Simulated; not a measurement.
Reactions of C$_{3}$H$_{10}$Ge, SMILES `C[CH2][GeH2][CH3]`.

Gas-phase electronic energies from the program, PBE0-D4/def2-TZVP geometries. CBS: MP2 limit from def2 TZ/QZ plus the TZ coupled-cluster correction, frozen cores. This one scheme is used for every species, atoms too. DFT in def2-TZVPP. No spin–orbit coupling; open shells (•) take unrestricted orbitals. Spin–orbit coupling would lower the free atoms: a little for C; clearly for Ge. Bonds to Br, Ga, Ge are less sure, by a few kJ/mol each and by 10 to 20 or more in all where they break to atoms, as the def2 sets lack core-valence functions. Scalar relativity is left out up to krypton. Each species was taken in one conformer, which may not be the lowest.

```json
{"reaction": "`C[CH2][GeH2][CH3]` + `N[SiH2][GaH2]` → `CN[SiH2][GaH2]` + `C[CH2][GeH3]`", "CCSD/CBS(def2) (kJ/mol)": "69", "B2PLYP (kJ/mol)": "66", "PBE0-D4 (kJ/mol)": "65", "MP2/CBS(def2) (kJ/mol)": "75", "CCSD(T)/CBS(def2) (kJ/mol)": "70"}
{"reaction": "`C[CH2][GeH2][CH3]` + NH₃ → `[CH3][GeH2][CH2]N` + CH₄", "CCSD/CBS(def2) (kJ/mol)": "39", "B2PLYP (kJ/mol)": "34", "PBE0-D4 (kJ/mol)": "36", "MP2/CBS(def2) (kJ/mol)": "42", "CCSD(T)/CBS(def2) (kJ/mol)": "39"}
{"reaction": "`C[CH2][GeH2][CH3]` + HBr → `[CH3][GeH2][CH2]Br` + CH₄", "CCSD/CBS(def2) (kJ/mol)": "3", "B2PLYP (kJ/mol)": "-1", "PBE0-D4 (kJ/mol)": "2", "MP2/CBS(def2) (kJ/mol)": "-2", "CCSD(T)/CBS(def2) (kJ/mol)": "1"}
{"reaction": "`C[CH2][GeH2][CH3]` → 3 C• + Ge• + 10 H•", "CCSD/CBS(def2) (kJ/mol)": "4948", "B2PLYP (kJ/mol)": "4937", "PBE0-D4 (kJ/mol)": "4989", "MP2/CBS(def2) (kJ/mol)": "5000", "CCSD(T)/CBS(def2) (kJ/mol)": "4998"}
{"reaction": "`C[CH2][GeH2][CH3]` → `[CH2][GeH2][CH3]`• + `[CH3]`•", "CCSD/CBS(def2) (kJ/mol)": "385", "B2PLYP (kJ/mol)": "378", "PBE0-D4 (kJ/mol)": "388", "MP2/CBS(def2) (kJ/mol)": "418", "CCSD(T)/CBS(def2) (kJ/mol)": "397"}
{"reaction": "`C[CH2][GeH2][CH3]` + `CBS` → `CBSCC` + `[CH3][GeH3]`", "CCSD/CBS(def2) (kJ/mol)": "28", "B2PLYP (kJ/mol)": "25", "PBE0-D4 (kJ/mol)": "23", "MP2/CBS(def2) (kJ/mol)": "28", "CCSD(T)/CBS(def2) (kJ/mol)": "27"}
```

Largest T1 diagnostic: 0.013, for `CBS`.

Wall-clock times of runs on species here (2 to 14 atoms): PBE0-D4/def2-TZVPP single point (14 runs), 0.25 to 7.5 s each on 2 to 4 threads; PBE0-D4/def2-TZVP relaxation (14 runs), 0.85 to 54 s each on 2 to 4 threads, plus one NVIDIA H100 GPU for 2 of the runs; CCSD(T)/def2-TZVPP single point (14 runs), 0.55 s to 5.7 min each on 2 to 4 threads, plus one NVIDIA H100 GPU for 2 of the runs; PBE0-D4/def2-TZVP vibrational analysis (11 runs), 1.7 s to 2.5 min each on 2 to 4 threads, plus one NVIDIA H100 GPU for one of the runs. They ran on various AMD EPYC and Arm Neoverse processors (where recorded). Some hosts and some GPUs were shared, so the times are rough. The program was a development build.
